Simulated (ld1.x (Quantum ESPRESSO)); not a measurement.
## PBE PAW dataset for Gd, scalar-relativistic all-electron reference.

| Property | Result |
| --- | --- |
| Element | Gd (Z = 64) |
| Generator | ld1.x (Quantum ESPRESSO) 7.5 |
| Type | PAW |
| Functional | PBE |
| Relativity | scalar-relativistic |
| Frozen core | [Xe] 4f7 |
| Valence charge | 3 |
| Reference configuration | 5d1 6s2 6p0 |
| Partial waves | 6s (bound): rcut 2.15, rcutus 2.95 bohr; 6s channel at 4.85 Ry: rcut 2.15, rcutus 2.95 bohr; 6p (bound, empty): rcut 3.30, rcutus 4.20 bohr; 6p channel at 5.2 Ry: rcut 3.30, rcutus 4.20 bohr; 5d (bound): rcut 1.60, rcutus 2.10 bohr; 5d channel at 2 Ry: rcut 1.60, rcutus 2.10 bohr; 5f channel at 0.2 Ry: rcut 3.65, rcutus 4.00 bohr; 5f channel at 2.75 Ry: rcut 3.65, rcutus 4.00 bohr |
| Local potential | all-electron potential smoothed inside 2.55 bohr (lloc = -2) |
| Core correction | a·sin(br)/r model core, default radius (ld1.x builds one for every PAW set, though the input has nlcc=.false.) |
| Augmentation charge | PSQ, inside the norm-conserving radii |

Question: Does the generator finish with these settings?

Answer: No. ld1.x (Quantum ESPRESSO) 7.5 stopped with "run_pseudo: Errors in PS-KS equation": the pseudo-atom solver did not find the valence states with the expected number of nodes, which is the usual sign of a ghost state. Before that it printed "Warning: n=1, l=0 expected 0 nodes, found 1".

Run time: the calculation behind this lasted 1.1 s of wall time on one thread (processor not recorded).
